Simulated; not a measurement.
`CC(C)I` + H–F → `CC(F)I` + CH₄ at 700 K and 1 bar (substitution at a C–C bond).

Program: an electronic-structure code. Geometries: PBE0-D4/def2-TZVP. ΔE: electronic, gas phase. CCSD(T)/CBS is the MP2 limit (def2-TZVPP, def2-QZVPP) plus CCSD(T) − MP2 in def2-TZVPP, frozen cores. This one scheme is used for every species. Elements past krypton have def2 core potentials. For I outer-core shells are correlated without core-valence functions, which leaves a few kJ/mol of doubt a bond.

```csv
species,CCSD(T)/CBS energy (Eh),H − E (kJ/mol),S (J/(mol·K))
`CC(C)I`,-415.82387,312.6,422.9
H–F,-100.39570,45.2,198.5
`CC(F)I`,-475.73937,207.2,394.5
CH₄,-40.46206,145.9,224.0
```

H − E and S are ideal-gas, rigid-rotor, harmonic terms from PBE0-D4/def2-TZVP, for one conformer and one mirror image of each species. 1 Eh = 2625.50 kJ/mol, R = 8.31446 J/(mol·K).

Q: By hand: ΔE, ΔH, ΔS and ΔG.

A: ΔE = (-475.73937) + (-40.46206) − (-415.82387) − (-100.39570) = 0.01814 Eh = 47.6 kJ/mol. Δ(H − E) = 207.2 + 145.9 − 312.6 − 45.2 = -4.7, so ΔH = 42.9 kJ/mol. ΔS = 394.5 + 224.0 − 422.9 − 198.5 = -2.9 J/(mol·K). ΔG = 42.9 − 700 × (-2.9)/1000 = 44.9 kJ/mol.

Q: By hand: the equilibrium constant, and the temperature at which ΔG would vanish if ΔH and ΔS stayed fixed.

A: log₁₀ K = −ΔG/(RT ln 10) = -3.4. ΔH and −TΔS have one sign here, so there is no such temperature.

The number of gas molecules stays the same, so ΔS is small and ΔH decides. A doubt of 5 kJ/mol in ΔE shifts log₁₀ K by 0.4 here. Other conformers and mirror images would add mixing entropy, several J/(mol·K) or more a flexible species. These are equilibria of isolated gas molecules and say nothing of rates. Largest T1 diagnostic: 0.010 (customary marks: 0.02 for closed shells, 0.045 for open ones).

ΔS is within the doubt of such terms, so its sign, and with it that verdict, could turn.

Wall times of runs on species here (2 to 11 atoms): PBE0-D4/def2-TZVPP single point (4 runs), 0.15 to 3.4 s each; PBE0-D4/def2-TZVP relaxation (4 runs), 0.76 to 29 s each; MP2/def2-QZVPP single point (2 runs), 17 to 22 s each; CCSD(T)/def2-TZVPP single point (4 runs), 0.25 s to 3.1 min each. They ran on 2 to 4 threads of Arm Neoverse V2 (where recorded). Some hosts were shared with other jobs. The program was a development build.
